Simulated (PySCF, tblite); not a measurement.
Isomers of C5H6F4Si, one GFN2-xTB conformer each. Single-point energies are computed at PBE0/pcSseg-1 (PySCF, gas phase, no added dispersion term), electronic only.

Problem. Rank them by PBE0/pcSseg-1 energy, lowest first (kJ/mol).
A. `[CH2:1]=[CH:2][Si@@H:3]1[CH2:4][C@:5]1([F:6])[C:7]([F:8])([F:9])[F:10]` with C1–C2–Si3–C4 -156°
B. `C(=C1\C[C@@H](C(F)(F)F)[SiH2]1)/F`
C. `[F:1][C@@H:2]1[CH:3]=[C:4]([C:5]([F:6])([F:7])[F:8])[CH2:9][SiH2:10]1` with F1–C2–C3–C4 -132°, C3–C4–C9–Si10 8°, C4–C9–Si10–C2 -10°, F1–C2–Si10–C9 131°

Solution. C (0.0), B (52.2), A (121.6).

As drawn, the highest has a three-membered ring, which the lowest lacks. GFN2-xTB itself gives, in the same order: 0.0, 26.7, 181.5. Both levels put the same isomer lowest; measured from each level's own lowest isomer, the values differ by up to 59.9 kJ/mol (C=C[Si@@H]1C[C@]1(F)C(F)(F)F: 181.5 against 121.6).

Problem. Which frontier levels, dipoles and rotational constants go with these structures?

Solution. 
| SMILES | HOMO (eV, PBE0/pcSseg-1) | LUMO (eV) | dipole (D) | A, B, C (MHz) |
| --- | --- | --- | --- | --- |
| F[C@@H]1C=C(C(F)(F)F)C[SiH2]1 | -8.12 | -0.86 | 2.53 | 2059, 684.8, 581.0 |
| F/C=C1/C[C@@H](C(F)(F)F)[SiH2]1 | -7.59 | -0.75 | 2.18 | 2485, 613.9, 564.8 |
| C=C[Si@@H]1C[C@]1(F)C(F)(F)F | -7.36 | -1.21 | 3.87 | 1768, 812.0, 684.7 |

Problem. What happens when harmonic zero-point energies from GFN2-xTB frequencies are added?

Solution. 
```tsv
SMILES	ZPE (kJ/mol)	electronic (kJ/mol)	with ZPE (kJ/mol)
F[C@@H]1C=C(C(F)(F)F)C[SiH2]1	256.8	0.0	0.0
F/C=C1/C[C@@H](C(F)(F)F)[SiH2]1	257.0	52.2	52.4
C=C[Si@@H]1C[C@]1(F)C(F)(F)F	257.4	121.6	122.2
```

The zero-point energies span 0.6 kJ/mol. The order is unchanged.

Wall-clock times with 16 atoms in the input: PBE0/pcSseg-1 NMR shielding in PySCF (3 runs), 67 to 84 s each. They ran on one thread of Arm Neoverse N1. Each time covers all that its run computed. The hosts were shared with other jobs, which can slow a run.
